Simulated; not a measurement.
[CrO(cat)2]- (C₁₂H₈CrO₅⁻) was relaxed with PBE-D4 (def2-SVP) in these states: charge -1 doublet, charge -1 quartet. The geometries follow in no particular order.

A:

```csv
atom,x (Å),y (Å),z (Å)
Cr1,-1.005,0.305,0.227
O2,-2.471,0.750,0.555
O3,-0.552,1.056,-1.440
C4,-0.685,0.214,-2.470
C5,-0.520,0.541,-3.826
C6,-0.682,-0.469,-4.797
C7,-0.997,-1.784,-4.418
C8,-1.158,-2.123,-3.058
C9,-1.005,-1.122,-2.085
O10,-1.114,-1.292,-0.763
H11,-0.269,1.577,-4.101
H12,-0.558,-0.220,-5.864
H13,-1.119,-2.563,-5.189
H14,-1.400,-3.149,-2.740
O15,-0.407,-0.764,1.657
C16,0.349,-0.112,2.547
C17,0.837,-0.638,3.753
C18,1.635,0.179,4.582
C19,1.949,1.495,4.204
C20,1.472,2.028,2.987
C21,0.668,1.225,2.162
O22,0.152,1.585,0.982
H23,0.581,-1.672,4.031
H24,2.016,-0.223,5.534
H25,2.575,2.120,4.861
H26,1.708,3.056,2.672
```

B:

Cartesian coordinates in Å:
```
Cr -0.0030 0.1547 0.9794
O -0.0057 0.4024 2.5728
O -1.4402 -0.9644 0.4101
C -1.1486 -2.2522 0.3969
C -2.0675 -3.2763 0.0791
C -1.6413 -4.6131 0.0818
C -0.3021 -4.9449 0.4023
C 0.6287 -3.9500 0.7223
C 0.2300 -2.5852 0.7289
O 1.0065 -1.5791 1.0112
H -3.1043 -2.9975 -0.1665
H -2.3567 -5.4145 -0.1634
H 0.0103 -6.0023 0.3984
H 1.6736 -4.1902 0.9745
O 1.4387 1.0451 0.1027
C 1.1484 2.2668 -0.3065
C 2.0701 3.1453 -0.9169
C 1.6447 4.4178 -1.3274
C 0.3038 4.8301 -1.1324
C -0.6296 3.9802 -0.5277
C -0.2316 2.6839 -0.1006
O -1.0103 1.8116 0.4727
H 3.1081 2.8059 -1.0592
H 2.3621 5.1063 -1.8024
H -0.0080 5.8349 -1.4622
H -1.6760 4.2846 -0.3680
```

Judge from the bond lengths which geometry belongs to which state (an estimate).

A is the charge -1 doublet (Cr1–O10 1.883 Å, Cr1–O22 1.883 Å, Cr1–O2 1.567 Å); B is the charge -1 quartet (Cr1–O10 2.007 Å, Cr1–O22 2.004 Å, Cr1–O2 1.613 Å).

At PBE-D4/def2-SVP the highest occupied level of the charge -1 quartet lies above zero (up to 0.52 eV). The electron is either unbound and held by the finite basis, or the level is raised by self-interaction error.

Of two timed runs behind this (PBE-D4/def2-SVP relaxation; inputs of 26 atoms), the shorter took 28 s of wall time and the longer 1.7 min, on one NVIDIA H100 GPU, with 2 threads of AMD EPYC 7R13. Launch command: `dft run in.yaml --threads 2 --pin off --events-out ev --progress --plain --max-ram 32768MiB --backend cuda --devices 0, --max-vram 18GiB`. The hosts and some GPUs were shared, so the times are rough. The program was a development build.
